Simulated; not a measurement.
The gradient vanishes at this geometry of Ti2H8 (point group Cs).

```xyz
10

Ti    -0.4619    -0.0086    -1.1192
Ti     0.2817    -0.1160     1.5233
H      0.7335    -0.8787     0.0254
H     -0.1850     1.5685    -1.6944
H     -2.1168    -0.3905    -1.2745
H      0.4672    -1.1383    -1.9882
H      0.7814     1.4230     2.0085
H      0.2665     1.0549     0.2356
H     -1.1974    -0.3704     0.5734
H      1.4464    -1.3253     1.7099
```
Charge 0, spin multiplicity 1.

Task: A frequency calculation with PBE0-D3(BJ)/def2-TZVP, restricted follows. What does it show?

Result: Minimum. Vibrational wavenumbers (cm⁻¹): 209, 290, 322, 363, 452, 459, 493, 549, 567, 609, 644, 756, 790, 1167, 1176, 1317, 1456, 1458, 1593, 1697, 1708, 1742, 1760, 1771. The finite-difference Hessian keeps the D3 coordination weights fixed.
